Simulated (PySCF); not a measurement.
PySCF job for Ga(F)(OH)2(SH2) (FGaH₄O₂S), SMILES S.[F][Ga]([OH])[OH] (of its parts, which are bonded in the computed structure), neutral, multiplicity 1, IEF-PCM-ωB97X/def2-SVP. Geometry: B3LYP-D3(BJ)/def2-SVP. The structure was generated by enumeration; whether it is a known compound was not checked. Other conformers were not sampled.

```python
import numpy as np
from pyscf import gto, scf, dft
from pyscf.solvent import pcm

mol = gto.M(
    atom='''
    Ga    0.45633771    0.00124215   -0.27659175
    F     0.79720595    1.57216485    0.47359588
    O     1.55833850   -1.36453269    0.07719634
    H     2.17078187   -1.17175700    0.79896882
    O    -0.48747673    0.03135332   -1.80565448
    H    -0.16053554   -0.60003140   -2.45929651
    S    -1.74566270   -0.18216322    1.15262538
    H    -1.59372312    1.14301275    1.38924148
    H    -2.37413647    0.02083154   -0.03127330
    ''',
    basis='def2-SVP',
    charge=0,
    spin=0,
    max_memory=1600,
    verbose=3,
)
mf = dft.RKS(mol, xc='wb97x').density_fit(auxbasis='def2-universal-jkfit')
mf.grids.level = 3
mf.conv_tol = 1e-9
mf.max_cycle = 100
mf.kernel()
res = {}
for name, eps in {'water': 78.355, '2-propanol': 19.264, 'chloroform': 4.7113}.items():
    s = mf.PCM()
    s.with_solvent.method, s.with_solvent.eps, s.with_solvent.lebedev_order = 'IEF-PCM', eps, 29
    s.kernel(mf.make_rdm1())
    res[name] = (s.e_tot, eps, s.dip_moment(), s.mo_energy, s.converged)
    print(f'{name}: electrostatic solvation free energy {(s.e_tot - mf.e_tot) * 627.509474:.3f} kcal/mol')
```

Output:

```
converged SCF energy = -2575.27137608147

WARN: PCM is an experimental feature. It is still in testing.
Features and APIs may be changed in the future.

converged SCF energy = -2575.29177361088
Dipole moment(X, Y, Z, Debye): -2.18028, -0.70286,  1.15047
water: electrostatic solvation free energy -12.800 kcal/mol

WARN: PCM is an experimental feature. It is still in testing.
Features and APIs may be changed in the future.

converged SCF energy = -2575.29057496441
Dipole moment(X, Y, Z, Debye): -2.16814, -0.70571,  1.14032
2-propanol: electrostatic solvation free energy -12.047 kcal/mol

WARN: PCM is an experimental feature. It is still in testing.
Features and APIs may be changed in the future.

converged SCF energy = -2575.28614370111
Dipole moment(X, Y, Z, Debye): -2.11713, -0.71225,  1.10418
chloroform: electrostatic solvation free energy -9.267 kcal/mol
```

The calculation finished and met its thresholds.
